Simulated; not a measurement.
A basis-limit estimate, worked out

An elementary step of CH$_{8}$AlO$_{2}$Si, doublet (CH₆AlOSi ([CH3][Al][O][SiH3]) + H₂O → CH₄AlO ([CH3][Al][OH]) + SiH₄O ([OH][SiH3]) (still joined by a long Al–O bond); bonds formed: O2–H5; dative contacts that become bonds: Al1–O6; bonds broken: H5–O6; bonds weakened to dative contacts: Al1–O2). “Start” is the structure reached by relaxing down from the saddle towards the reactants; PBE0-D4/def2-TZVP structures. The saddle:

```csv
atom,x (Å),y (Å),z (Å)
Al1,-1.3574,-0.0983,0.4960
O2,0.0303,1.0379,-0.1828
Si3,1.2032,1.2166,-1.3325
C4,-0.8477,-1.9687,0.1787
H5,0.0678,1.1521,0.9663
O6,-0.5177,0.6385,1.9875
H7,1.4853,2.6611,-1.5262
H8,2.4491,0.5264,-0.9112
H9,0.6979,0.6238,-2.5948
H10,-1.5324,-2.6664,0.6673
H11,0.1598,-2.1522,0.5665
H12,-0.8511,-2.2023,-0.8905
H13,-0.9874,1.2315,2.5758
```

Program: an electronic-structure code. Basis: def2-TZVPP and def2-QZVPP. Cores are frozen in the correlated methods; orbitals are unrestricted.

Energies in eV:

| quantity | saddle | start |
| --- | --- | --- |
| Hartree–Fock, triple zeta (X = 3) | -19681.37654 | -19682.23324 |
| Hartree–Fock, quadruple zeta (X = 4) | -19682.09588 | -19682.95860 |
| MP2 correlation, X = 3 | -23.86660 | -23.49493 |
| MP2 correlation, X = 4 | -25.66149 | -25.28612 |
| CCSD(T) correlation, X = 3 | -25.90422 | -25.57882 |

Problem. Work out the barrier at the basis limit: extrapolate Hartree–Fock as E(X) = E∞ + A exp(−7.88 √X) and the MP2 correlation as E(X) = E∞ + B X^−2.97 (the exponents that Neese and Valeev fitted for def2-TZVPP and QZVPP), then add CCSD(T) − MP2 in triple zeta.

Solution. Each step is linear, so take the differences first (saddle − start): Hartree–Fock 0.85670 (X = 3) and 0.86272 (X = 4); MP2 correlation -0.37167 and -0.37537; CCSD(T) correlation -0.32540.
Two points give E∞ = E(4) + w [E(4) − E(3)], with w = 1/(exp(7.88 (2 − √3)) − 1) = 0.1377 for Hartree–Fock and w = 1/((4/3)^2.97 − 1) = 0.7407 for the correlation.
Hartree–Fock: 0.86272 + 0.1377 × 0.00602 = 0.8635 eV.
MP2 correlation: -0.37537 + 0.7407 × (-0.00370) = -0.3781 eV.
CCSD(T) − MP2: -0.32540 − (-0.37167) = 0.0463 eV.
Sum: 0.8635 + (-0.3781) + 0.0463 = 0.5317 eV, or 12.26 kcal/mol. Plain CCSD(T) in triple zeta gives 0.5313 eV, so the larger basis shifts the result by 0.0004 eV.

T1 diagnostic: at most 0.013. ⟨S²⟩ of the unrestricted Hartree–Fock references: 0.75 (a pure state has 0.75).

Labels in which every atom is bracketed show which atoms are joined, not bond orders.

For scale, one of the runs: CCSD(T)/def2-TZVPP, 289 basis functions, launched by `dft run in.yaml --threads 4 --pin off --events-out ev --progress --plain --max-ram 46080MiB --backend cuda --devices 0, --max-vram 37GiB`. Time: 13 s of wall clock on 4 CPU threads of an AMD EPYC 7R13 and a share of one NVIDIA H100; the host was shared. Peak host memory: 0.88 GiB.
